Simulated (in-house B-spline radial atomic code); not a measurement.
Response and correlation along the 32-electron series, closed shell [Ar] 3d10 4s2 (4p1/2)2; the second-order energy is extrapolated in partial waves. Computed with an all-electron radial atomic-structure program (B-spline basis): relativistic RPA and second-order many-body perturbation theory on Dirac-Hartree-Fock.

Closed in jj coupling only.

For ions that NIST doesn't list, the configuration is carried over from the isoelectronic series.

| ion | Z | dipole polarisability (bohr³) | quadrupole polarisability (bohr⁵) | ratio of RPA to uncoupled dipole | second order correlation energy (Eh) | C6 of two such ions (Eh bohr⁶) |
| --- | --- | --- | --- | --- | --- | --- |
| Cf66+ | 98 | 0.0050521 | 0.00036345 | 0.97654 | -2.075 | 0.00059439 |
| Es67+ | 99 | ? | ? | ? | ? | ? |
| Fm68+ | 100 | 0.004387 | 0.00029546 | 0.97662 | -2.0862 | 0.0004904 |
| Md69+ | 101 | 0.0040888 | 0.00026659 | 0.97666 | -2.0922 | 0.00044566 |
| No70+ | 102 | 0.0038113 | 0.00024065 | 0.97672 | -2.0984 | 0.00040513 |
| Lr71+ | 103 | ? | ? | ? | ? | ? |
| Rf72+ | 104 | 0.0033125 | 0.00019634 | 0.97684 | -2.1113 | 0.00033509 |
| Db73+ | 105 | 0.0030882 | 0.00017744 | 0.97691 | -2.1183 | 0.00030485 |
| Sg74+ | 106 | 0.0028793 | 0.0001604 | 0.97699 | -2.1255 | 0.00027739 |
| Bh75+ | 107 | 0.0026845 | 0.00014503 | 0.97707 | -2.133 | 0.00025245 |
| Hs76+ | 108 | 0.0025028 | 0.00013117 | 0.97716 | -2.1408 | 0.00022977 |
| Mt77+ | 109 | 0.0023338 | 0.00011866 | 0.97725 | -2.1489 | 0.00020919 |
| Ds78+ | 110 | 0.0021759 | 0.00010736 | 0.97735 | -2.1574 | 0.00019046 |
| Rg79+ | 111 | ? | ? | ? | ? | ? |
| Cn80+ | 112 | 0.001891 | 8.7898e-05 | 0.97756 | -2.1758 | 0.00015788 |

Fill in the row of Es67+.

dipole polarisability (bohr³): 0.0047074; quadrupole polarisability (bohr⁵): 0.0003276; ratio of RPA to uncoupled dipole: 0.97657; second order correlation energy (Eh): -2.0805; C6 of two such ions (Eh bohr⁶): 0.00053979.

Fill in the row of Lr71+.

dipole polarisability (bohr³): 0.0035531; quadrupole polarisability (bohr⁵): 0.00021734; ratio of RPA to uncoupled dipole: 0.97678; second order correlation energy (Eh): -2.1047; C6 of two such ions (Eh bohr⁶): 0.00036842.

Fill in the row of Rg79+.

dipole polarisability (bohr³): 0.0020285; quadrupole polarisability (bohr⁵): 9.7137e-05; ratio of RPA to uncoupled dipole: 0.97745; second order correlation energy (Eh): -2.1664; C6 of two such ions (Eh bohr⁶): 0.0001734.

How fast does the dipole polarisability fall along the series?

From 0.005052 to 0.001891 bohr³; a fit of its logarithm against log Z from Z = 98 to 112 has slope -7.36.

Run times: 15 timed runs behind this took 2.9 to 15 s of wall time each (median 4.9 s), on one thread (processor not recorded).
